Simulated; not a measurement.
Values are calculated unless marked as measured or tabulated.
The oxygen ion O+, configuration [He] 2s2 2p3.

Code: a radial shooting solver on a logarithmic mesh with Libxc functionals. Model: non-relativistic Kohn-Sham, MS2 meta-GGA, spin-polarised, spherical densities, point nucleus; open shells are filled with parallel spins first; meta-GGA in the generalised Kohn-Sham scheme.

Energy parts (eV):
| part | energy |
|---|---|
| total | -2029.806 |
| kinetic | 2025.105 |
| electron-nucleus | -4704.295 |
| Hartree | 870.377 |
| exchange-correlation | -220.993 |

Orbitals (lengths in bohr, moments of r in powers of bohr; <r^-3> diverges for s and p1/2; r(90%) holds 90 % of the orbital's charge):
orbital  occ.  eigenvalue (eV)  <1/r>  <r^-3>     <r^4>  r(90%)
1s up       1        -536.9758  7.626       -  0.007602   0.357
1s down     1        -534.5708  7.646       -  0.007426   0.355
2s up       1         -43.5483  1.358       -     3.389    1.68
2s down     1         -36.0864  1.298       -     4.260    1.77
2p up       3         -26.8695  1.227   6.202     4.924    1.82
2p down     0         -20.3793  1.147   5.478     7.663    2.03

The highest occupied level is 2p up at -26.870 eV. The electron density at the nucleus is 314.3 e/bohr^3. The spin density at the nucleus is 0.0941 e/bohr^3 (1s -0.7441, 2s 0.8382), a Fermi contact field of 4.94 T. For comparison, the ionisation energy in NIST's Atomic Spectra Database is 35.121 eV (measured). In exact Kohn-Sham theory the highest level is minus the ionisation energy, but local and semilocal functionals leave it too shallow, through self-interaction and a potential that decays too fast; potentials with the right tail come closer. Virial ratio -V/T = 2.00232. Spin moment in Bohr magnetons: 3. The density falls to 0.001 e/bohr^3 at r = 2.82 bohr. Summed over all electrons, <r^2> = 7.395 bohr^2, which gives a Langevin (diamagnetic) susceptibility term of -5.86 x 10^-6 cm^3/mol.

Cost: the calculation behind this needed 0.04 s (wall time) on one thread (processor not recorded).
